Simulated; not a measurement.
Task: The mean radii <r> (bohr) of the occupied orbitals of an atom or ion are listed with their occupations. All-electron calculation, non-relativistic Kohn-Sham, TPSS, spin-polarised, spherical densities, point nucleus; meta-GGA in the generalised Kohn-Sham scheme. Program: a radial shooting solver on a logarithmic mesh with Libxc functionals.

orbital  occ.      <r>
1s up       1  0.01558
1s down     1  0.01558
2s up       1  0.06455
2s down     1  0.06452
2p up       3  0.05440
2p down     3  0.05437
3s up       1   0.1522
3s down     1   0.1523
3p up       3   0.1432
3p down     3   0.1434
3d up       2   0.1227

Name the element and its charge. Open shells, if any, are filled with parallel spins first.

Result: Z = 97, berkelium, charge +77: Bk77+ in [Ar] 3d2. The 1s radius gives Z: for a bare nucleus <r> = 1.5/Z, 0.01546 bohr for Z = 97, and screening makes it slightly larger (0.01558 here). The occupations add up to 20, and the charge is Z minus that.

Time and hardware: the run behind this needed 0.11 s of wall time on one thread (processor not recorded).
